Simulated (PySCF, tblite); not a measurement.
Isomers of C8H11P. All values are computed: GFN2-xTB (tblite) harmonic vibrations without scaling, gas phase. Errors from tens to a few hundred cm⁻¹ against measured bands are possible. Modes of hydrogen on phosphorus can be 10 to 20 % off. One conformer each.

Electronic energies: PBE0/pcSseg-1 single points on the GFN2-xTB geometries (PySCF, gas phase).

| SMILES | electronic energy, lowest = 0 (kJ/mol) |
| --- | --- |
| CP(C)c1ccccc1 | 0.0 |
| C=Cc1c[pH]c(C)c1C | 141.6 |
| C=Cp1c(C)ccc1C | 140.6 |

Task: How do GFN2-xTB zero-point energies change the relative energies?

Result: 
```json
{"SMILES": "CP(C)c1ccccc1", "ZPE (kJ/mol)": "425.7", "of it from modes above 1550 cm⁻¹": "218.8", "electronic (kJ/mol)": "0.0", "with ZPE, lowest = 0 (kJ/mol)": "0.0", "lowest mode (cm⁻¹)": "26", "rings": "1"}
{"SMILES": "C=Cp1c(C)ccc1C", "ZPE (kJ/mol)": "421.2", "of it from modes above 1550 cm⁻¹": "228.7", "electronic (kJ/mol)": "140.6", "with ZPE, lowest = 0 (kJ/mol)": "136.1", "lowest mode (cm⁻¹)": "33", "rings": "1"}
{"SMILES": "C=Cc1c[pH]c(C)c1C", "ZPE (kJ/mol)": "418.8", "of it from modes above 1550 cm⁻¹": "215.4", "electronic (kJ/mol)": "141.6", "with ZPE, lowest = 0 (kJ/mol)": "134.7", "lowest mode (cm⁻¹)": "55", "rings": "1"}
```

The zero-point energies span 6.9 kJ/mol, from `C=Cc1c[pH]c(C)c1C` to `CP(C)c1ccccc1`. The lowest isomer stays, but the order above it changes.

Task: And how do the electronic energies of GFN2-xTB itself compare?

Result: `CP(C)c1ccccc1` 0.0; `C=Cp1c(C)ccc1C` 132.3; `C=Cc1c[pH]c(C)c1C` 101.1 kJ/mol, lowest = 0. Against the energies above, taken from the same isomer `CP(C)c1ccccc1`, the largest difference is 40.5 kJ/mol.

Task: What do entropy and thermal enthalpy add at 298.15 K and 1 bar (rigid rotor, harmonic oscillator, one conformer each)?

Result: 
```csv
SMILES,point group,symmetry number,S (J/(mol K)),H − H(0) (kJ/mol),ZPE + H − H(0) − TS (kJ/mol)
CP(C)c1ccccc1,C1,1,407.7,28.32,332.5
C=Cp1c(C)ccc1C,Cs,1,436.8,31.54,322.5
C=Cc1c[pH]c(C)c1C,C1,1,417.3,30.17,324.5
```

Wall times with 20 atoms in the input, where recorded: PBE0/pcSseg-1 NMR shielding in PySCF (3 runs), 51 s to 1.8 min each. They ran on one thread of Intel Xeon Platinum 8259CL (where recorded). Some hosts were shared with other jobs.
